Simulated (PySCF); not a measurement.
In2(mu-F)2(Cl)4 (Cl4F2In2), SMILES [F][In]([Cl])[Cl].[F][In]([Cl])[Cl] (of the two monomers; the molecule is their bridged dimer), neutral, multiplicity 1.

Coordinates come from a PBE0-D3(BJ)/def2-SVP optimisation. The isomer is the one that the SMILES or the coordinates give; other isomers of the formula were not compared. The def2 effective core potentials stand for the cores of In; spin–orbit coupling is left out.

Computed with IEF-PCM-B3LYP/def2-SVP in PySCF.

The values are the electrostatic part of the solvation free energy, E(continuum) − E(gas) at the gas-phase geometry, in a cavity of scaled van der Waals radii (PySCF's table); cavitation and dispersion terms are not included. A continuum can't describe solvent molecules that bind to the metal. In vacuum the orbital gap is 5.64 eV. The dipole moment in vacuum is 0.00 D.

```
solvent            ε  ΔG(elec) (kcal/mol)  dipole (D)  gap (eV)
-------------  -----  -------------------  ----------  --------
water          78.36                 -9.1        0.00      5.81
1-octanol       9.86                 -7.7        0.00      5.79
cyclohexanone  15.62                 -8.3        0.00      5.80
```
